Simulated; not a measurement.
Cost and result for the atomization energy of CH7AlFNSi (12 atoms, 12 bonds).

```csv
atom,x (Å),y (Å),z (Å)
N1,0.1555,0.9531,-1.1943
C2,-1.2663,0.5641,-0.9761
F3,-1.9164,1.5120,-0.2206
Al4,-0.1167,-0.9373,-0.4380
Si5,0.8342,-0.8874,1.8172
H6,0.3799,1.3853,-2.0824
H7,0.4769,1.5494,-0.4392
H8,-1.7533,0.5055,-1.9516
H9,0.0612,-2.0796,-1.5247
H10,0.9843,0.5248,2.2863
H11,2.1877,-1.5096,1.9046
H12,-0.0269,-1.5804,2.8186
```

Charge 0, multiplicity 1. The bonds changed during the relaxation, so this is another structure than the one it started from. Geometry: relaxed with PBE0-D4/def2-TZVP. It is one conformer, not always the lowest. Program: an electronic-structure code. All runs use 4 threads of an Arm Neoverse V2 on a shared host. Times are those of one run each, without the atoms' runs, and a repeat can differ threefold. Electronic energies, without spin–orbit coupling; frozen cores. CCSD(T)/CBS adds CCSD(T) − MP2 in def2-TZVPP to the MP2 limit, and its time is that of the two runs behind it. T1 = 0.012. B3LYP takes the VWN-RPA correlation (the form of Gaussian; ORCA's B3LYP/G).

CCSD(T)/CBS is a level of theory with its own doubt, some kJ/mol a heavy atom from the limit and from the frozen cores, so smaller differences don't rank the functionals.

| level | functions | wall time |
| --- | --- | --- |
| PBE-D4/def2-TZVPP (with forces) | 275 | 2.5 s |
| PBE0-D4/def2-TZVPP | 275 | 3 s |
| r2SCAN-D4/def2-TZVPP (with forces) | 275 | 4.6 s |
| B3LYP-D4/def2-TZVPP (with forces) | 275 | 6 s |
| B2PLYP/def2-TZVPP | 275 | 7 s |
| ωB97X-V/def2-TZVPP | 275 | 8 s |
| ωB97M-V/def2-TZVPP (with forces) | 275 | 13 s |
| MP2/def2-QZVPP | 521 | 28 s |
| CCSD(T)/def2-TZVPP | 275 | 2.9 min |
| CCSD(T)/CBS(def2) | – | 3.3 min |

**Question.** What atomization energy does each give, and how far from CCSD(T)/CBS? (Estimate.)

**Answer.** Computed: 
```
                             level  atomization (kJ/mol)  difference from CCSD(T)/CBS  per bond
   PBE-D4/def2-TZVPP (with forces)                3856.7                         48.2       4.0
                PBE0-D4/def2-TZVPP                3790.7                        -17.8      -1.5
r2SCAN-D4/def2-TZVPP (with forces)                3808.6                          0.1       0.0
 B3LYP-D4/def2-TZVPP (with forces)                3805.5                         -3.0      -0.2
                 B2PLYP/def2-TZVPP                3751.3                        -57.2      -4.8
                ωB97X-V/def2-TZVPP                3838.4                         29.9       2.5
  ωB97M-V/def2-TZVPP (with forces)                3818.1                          9.6       0.8
                    MP2/def2-QZVPP                3788.2                        -20.3      -1.7
                CCSD(T)/def2-TZVPP                3698.6                       -109.9      -9.2
                 CCSD(T)/CBS(def2)                3808.5                          0.0       0.0
```

From PBE to PBE0 (25 % exact exchange), in def2-TZVPP and without D4, the atomization energy moves by −62.5 kJ/mol: exact exchange takes away binding that semilocal exchange gives to molecules. The D4 term adds +37.8 kJ/mol with B3LYP and +20.0 kJ/mol with PBE0; it sums over pairs of atoms, weighted by their polarisabilities, and B3LYP, whose exchange is more repulsive, gets the larger term. In def2-TZVPP, CCSD(T) changes the Hartree–Fock value by +1001.1 kJ/mol (the triples alone add +53.6 kJ/mol) and MP2 changes it by +1025.3 kJ/mol; breaking electron pairs costs correlation energy, which Hartree–Fock lacks.
